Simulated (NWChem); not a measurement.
```json
[
 {"": "A", "SMILES": "[Si](I)(I)(F)F", "formula": "SiI2F2", "geometry optimised at": "PBE0/def2-SVP"},
 {"": "B", "SMILES": "C#C[SiH2]C=O", "formula": "C3H4OSi", "geometry optimised at": "PBE0/def2-SVP"},
 {"": "C", "SMILES": "[O]=[W](=[O])([OH])[Cl]", "formula": "WHO3Cl", "geometry optimised at": "PBE0/def2-SVP"},
 {"": "D", "SMILES": "[Cl][ZrH3]", "formula": "ZrH3Cl", "geometry optimised at": "PBE0/def2-SVP"}
]
```

**Question.** Rank by dipole moment, lowest first, as NWChem gives it at Hartree-Fock/def2-SVP; def2 core potentials past Kr. Flexible species stand in one conformer each, which need not be the lowest.

**Answer.** D (1.02 D), A (1.46 D), B (3.34 D), C (3.66 D)
